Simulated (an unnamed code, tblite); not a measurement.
Cost and result up the ladder for AlCl2(NCS) (AlCSNCl2) (6 atoms). Total charge 0; singlet. Geometry: PBE-D4/def2-SVP.

Cartesian coordinates in Å:
```
Al -0.949 -0.268 -0.703
Cl -2.857 0.375 -0.147
Cl -0.656 -1.369 -2.455
N 0.441 0.124 0.326
C 1.392 0.393 1.030
S 2.630 0.744 1.948
```

The unnamed code on 2 threads of AMD EPYC 7R13 on a shared host; xTB runs through tblite. Times are rough, summed over both states, and most runs start from the orbitals of an earlier one. PBE0-D4/def2-TZVP serves as the yardstick here, not as an exact answer. The other state is a doublet.

The xTB rows come from tblite.

Raw xTB energies of ions are shifted by several eV.

| level | functions | wall time |
| --- | --- | --- |
| GFN2-xTB | 44 | – |
| GFN1-xTB | 44 | – |
| PBE-D4/def2-TZVP | 210 | 7.8 s |
| BLYP-D4/def2-TZVP | 210 | 8.3 s |
| PBE0-D4/def2-TZVP | 210 | 24 s |

Problem. Estimate what each level gives for the vertical IE (eV).

Solution. 
| level | vertical IE (eV) | difference from PBE0-D4/def2-TZVP (eV) |
| --- | --- | --- |
| GFN2-xTB | 13.96 | 4.12 |
| GFN1-xTB | 14.48 | 4.64 |
| PBE-D4/def2-TZVP | 9.56 | -0.28 |
| BLYP-D4/def2-TZVP | 9.38 | -0.46 |
| PBE0-D4/def2-TZVP | 9.84 | 0.00 |
